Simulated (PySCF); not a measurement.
# How methods differ on the ionisation energy of At⁺

At⁺ [Xe] 4f14 5d10 6s2 6p4 (3P) → At²⁺ [Xe] 4f14 5d10 6s2 6p3 (4S), as a difference of total energies. Computed with PySCF 2.14 in aug-cc-pwCVTZ-DK3 with one added diffuse shell each of s, d, f type (12s10p9d6f1g, 138 functions), with scalar relativity by spin-free X2C-1e. The calculations carry no spin-orbit coupling.

```tsv
method	ionisation energy (eV)
UHF	16.658
M06	17.748
BP86	17.935
```

Spin-orbit coupling is strong in these open shells (close to jj coupling). The scalar numbers leave it out and a first-order estimate fails, so it can dominate the gap to the real levels.

For comparison: 17.88 ± 0.02 eV (semi-empirical (NIST evaluation); NIST Atomic Spectra Database, ionization energies).
